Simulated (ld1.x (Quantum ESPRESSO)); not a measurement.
The numbers below are computed, except where a source is named.
**Hardness and transferability of assorted potentials**

Generated with ld1.x 7.5 (TM, RRKJ, ultrasoft, PAW), atompaw 4.2 or ONCVPSP 4.0.1. The cutoff is in Ry: for ld1.x and atompaw files where the sum of valence levels is converged to 10 mRy in a Bessel basis, for ONCV files where the hardest occupied wave has 1 mHa per electron of residual kinetic energy. The error is the largest all-electron minus pseudo excitation energy over each file’s own four to seven test configurations (ionisations up to +4, promotions, holes and added fractions of an electron), all of which were solved. The labels leave out finer settings (local radius, basis sizes, second energies), which also bear on the numbers. Spin-polarised tests are not counted. The rows are a selection from randomly drawn settings: files with unsolved tests, undetermined cutoffs or missed reference levels are left out.

A true bound ghost makes a file unfit for plane-wave use even where its test errors are small: the radial tests pick states by their node count and pass the ghost by.

| element | potential | cutoff (Ry) | largest error (meV) | bound ghosts |
| --- | --- | --- | --- | --- |
| Co | ultrasoft, PBE, scalar-relativistic, rc 1.15/1.35/1.75 (spd), local smoothed, core correction no, reference 3s2 3p6 3d7 4s1.5 4p0 | 55 | -161 | none |
| Ga | ultrasoft, PBEsol, scalar-relativistic, rc 2.05/3.00/1.50 (spd), local smoothed, core correction no, reference 3d10 4s1.5 4p1.5 | 50 | +44 | none |
| Se | ultrasoft, PBE, non-relativistic, rc 1.65/2.05 (sp), local smoothed, core correction yes, reference 4s2 4p3.5 | 15 | -212 | none |
| Kr | TM, PBEsol, scalar-relativistic, rc 1.20/1.45 (sp), local s, core correction no, reference 4s2 4p6 | 55 | -123 | p |
| Pd | TM, PBEsol, scalar-relativistic, rc 2.15/2.40/1.10 (spd), local s, core correction no, reference 4d8 5s0 5p0 | 90 | -819 | none |
| Pb | RRKJ, PBEsol, non-relativistic, rc 2.10/1.90 (sp), local smoothed, core correction no, reference 6s2 6p1.5 | 30 | +186 | d |
| Bi | RRKJ, LDA (PZ), scalar-relativistic, rc 1.40/2.10/1.15 (spd), local s, core correction yes, reference 5d10 6s2 6p2.5 | 140 | -106 | none |

Q: Fill in the row for At: TM semilocal, BP86, scalar-relativistic, rc 1.50/2.54 (sp), local s, core correction yes, reference 6s1 6p6.

A: cutoff 40 Ry, largest error -212 meV, bound ghosts: none.

Run times: 8 timed runs behind this took 1.4 to 4.4 s of wall time each (median 2.4 s), on one thread (processor not recorded).
